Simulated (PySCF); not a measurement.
# SMILES F/C=C/c1ncncn1, C₅H₄FN₃

Geometry (Å), atoms numbered from 1 in this order:
```xyz
13

F     3.466   -0.470   -0.315
C     2.158   -0.492   -0.471
C     1.332    0.128    0.378
C    -0.113    0.099    0.197
N    -0.623   -0.569   -0.850
C    -1.942   -0.548   -0.945
N    -2.774    0.065   -0.105
C    -2.167    0.695    0.895
N    -0.857    0.750    1.100
H     1.820   -1.054   -1.346
H     1.718    0.678    1.238
H    -2.391   -1.085   -1.790
H    -2.805    1.219    1.618
```

Computed, not measured: quadratic response CAM-B3LYP/aug-cc-pVDZ first hyperpolarisability, Taylor convention, gas phase (PySCF). Geometry: PBE0-D3(BJ)/def2-SVP.

(1) Give the tensor of the second harmonic β(−2ω;ω,ω) at 1907 nm in the axes of these coordinates.

Results:

(1) In au, Taylor convention; rows are the first index (the induced dipole):
```csv
,xx,yy,zz,xy,xz,yz
x,+672.5,-2.1,-17.7,-46.2,-6.4,-15.6
y,-48.5,-10.4,-2.8,-1.8,-15.0,-3.7
z,-9.8,-3.8,-16.9,-14.7,-17.1,-2.8
```
Norm of βᵢ = ⅓ Σⱼ (βᵢⱼⱼ + βⱼᵢⱼ + βⱼⱼᵢ): 656.7 au, hyper-Rayleigh value 277.2 au.

Time and hardware: the PySCF run behind this (13 atoms in its input) took 52 s of wall time on one thread of Arm Neoverse V1, with a peak memory of 0.93 GiB. The host was shared with other jobs, which can slow a run.
